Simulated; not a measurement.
All-electron atom: Fm2+ in [Rn] 5f12. Method: Dirac Kohn-Sham, PBE, spin-unpolarised, spherical densities, point nucleus; open shells fill j = l - 1/2 first; computed with a radial shooting solver on a logarithmic mesh with Libxc functionals.

X-ray form factor f0, the Fourier transform of the density (f0(0) = 98):

sin(theta)/lambda (1/angstrom),f0 (electrons)
0.05,97.044
0.1,94.356
0.15,90.393
0.2,85.710
0.25,80.800
0.3,76.007
0.4,67.435
0.5,60.408
0.6,54.661
0.8,45.805
1,39.260
1.25,33.017
1.5,27.993
2,20.403

The run behind this took 0.23 s (wall time) on one thread (processor not recorded).
